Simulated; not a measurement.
The same atomization along the group B, Ga, In.

Isolated molecules relaxed with PBE0-D4/def2-TZVP; ΔE leaves out vibrations. CCSD(T)/CBS adds triple-zeta CCSD(T) − MP2 to the extrapolated MP2 energy (def2 sets, frozen cores). This one scheme is used for every species, atoms too. For atomizations the MP2-based limit and the directly extrapolated one differ by several kJ/mol either way, and by 10 to 25 for some Ge, Se and Sn compounds, so smaller differences from it don't rank the levels. Open shells (•) are unrestricted, without spin–orbit coupling. Spin–orbit coupling would lower the free atoms: a little for B, C, Si; clearly for Ga; strongly for In. def2 core potentials past Kr. Bonds to Ga, In are less sure, by a few kJ/mol each and by 10 to 20 or more in all where they break to atoms, as the def2 sets lack core-valence functions. Scalar relativity is left out up to krypton. One conformer a species, not always the lowest.

```json
{"reaction": "`BCC[SiH3]` → 2 C• + 9 H• + B• + Si•", "CCSD/CBS(def2) (kJ/mol)": "4512", "CCSD(T)/CBS(def2) (kJ/mol)": "4554"}
{"reaction": "`[SiH3]C[CH2][GaH2]` → 2 C• + 9 H• + Ga• + Si•", "CCSD/CBS(def2) (kJ/mol)": "4162", "CCSD(T)/CBS(def2) (kJ/mol)": "4204"}
{"reaction": "`[SiH3]C[CH2][InH2]` → 2 C• + 9 H• + In• + Si•", "CCSD/CBS(def2) (kJ/mol)": "4054", "CCSD(T)/CBS(def2) (kJ/mol)": "4098"}
```

Largest T1 diagnostic: 0.015, for In•.

Wall times of runs on species here (13 atoms): PBE0-D4/def2-TZVP relaxation (3 runs), 23 to 94 s each; PBE0-D4/def2-TZVP vibrational analysis (2 runs), 3.8 to 4.1 min each. They ran on 4 threads of Arm Neoverse V1 or Arm Neoverse V2. The hosts were shared with other jobs. The program was a development build.
